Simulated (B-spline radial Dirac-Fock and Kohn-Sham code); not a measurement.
Kohn-Sham estimates against Dirac-Fock for the levels of Bh

System: the Bh atom in the configuration [Rn] 5f14 6d5 7s2 (predicted ground configuration).

The density-functional columns are spherical, spin-unpolarised Dirac-Kohn-Sham results without Breit or QED terms: −ε is minus the orbital energy of the initial state and ΔSCF the difference of two total energies, and "half-occupied" is minus the orbital energy with half an electron removed (Slater transition state). The reference in the last column comes from Dirac-Fock (average of configuration) total-energy differences with a finite nucleus, the Breit interaction including its frequency dependence, and self-energy and vacuum-polarisation corrections. All numbers are from a radial finite-basis atomic code, in eV; a selection of levels is shown. The Kohn-Sham columns are given as differences from the reference. For the 1s level of heavy atoms much of the gap between ΔSCF and the reference is the Breit and QED part, -1273.0 eV here; for other levels the error of the functional can be larger.

| level | PBE0 −ε − DF | LDA ΔSCF − DF | LDA half-occupied − DF | PBE ΔSCF − DF | Dirac-Fock |
| --- | --- | --- | --- | --- | --- |
| K (1s) | +653.6 | +1296.5 | +1298.3 | +1420.9 | 168842.0 |
| L1 (2s) | -45.1 | +24.6 | +24.4 | +46.2 | 33783.9 |
| L2 (2p1/2) | +37.4 | +210.5 | +210.2 | +222.7 | 32738.6 |
| L3 (2p3/2) | -72.1 | +24.3 | +24.2 | +27.4 | 24456.0 |
| M1 (3s) | -72.8 | -75.9 | -76.0 | -70.0 | 9013.9 |
| M2 (3p1/2) | -48.1 | -34.6 | -34.8 | -31.7 | 8529.9 |
| M3 (3p3/2) | -64.0 | -58.0 | -58.2 | -57.5 | 6534.4 |
| M4 (3d3/2) | -44.7 | -19.5 | -19.6 | -19.6 | 5799.3 |
| M5 (3d5/2) | -50.3 | -28.9 | -29.1 | -29.2 | 5442.5 |
| N1 (4s) | -49.5 | -58.0 | -58.1 | -55.5 | 2543.5 |
| N2 (4p1/2) | -39.9 | -43.5 | -43.6 | -42.3 | 2313.5 |
| N3 (4p3/2) | -41.6 | -46.0 | -46.1 | -45.2 | 1751.5 |
| N4 (4d3/2) | -30.0 | -28.8 | -28.9 | -28.7 | 1395.7 |
| N5 (4d5/2) | -30.3 | -29.3 | -29.5 | -29.3 | 1300.6 |
| N6 (4f5/2) | -13.9 | -5.1 | -5.3 | -5.6 | 831.5 |
| N7 (4f7/2) | -14.6 | -6.2 | -6.3 | -6.7 | 804.8 |
| O1 (5s) | -21.1 | -22.9 | -23.0 | -23.1 | 637.7 |
| O2 (5p1/2) | -16.6 | -16.5 | -16.6 | -17.1 | 537.2 |
| O3 (5p3/2) | -19.2 | -21.0 | -21.1 | -20.7 | 385.4 |
| O4 (5d3/2) | -12.0 | -11.2 | -11.3 | -11.1 | 237.9 |
| O5 (5d5/2) | -12.2 | -11.5 | -11.6 | -11.3 | 215.5 |
| O6 (5f5/2) | -1.9 | +2.0 | +1.8 | +1.8 | 43.69 |
| O7 (5f7/2) | -2.1 | +1.7 | +1.6 | +1.6 | 39.69 |
| P1 (6s) | -6.6 | -4.7 | -4.8 | -5.1 | 108.1 |
| P2 (6p1/2) | -3.7 | -0.8 | -0.9 | -1.3 | 72.89 |
| P3 (6p3/2) | -3.5 | -0.8 | -0.9 | -1.1 | 44.34 |
| P4,5 (6d) | -2.6 | +1.7 | +1.7 | +1.5 | 7.17 |
| Q1 (7s) | -0.5 | +2.3 | +2.2 | +2.0 | 8.71 |

Values without a named source are computed, but for edge energies of neutral atoms, which are taken from tables.
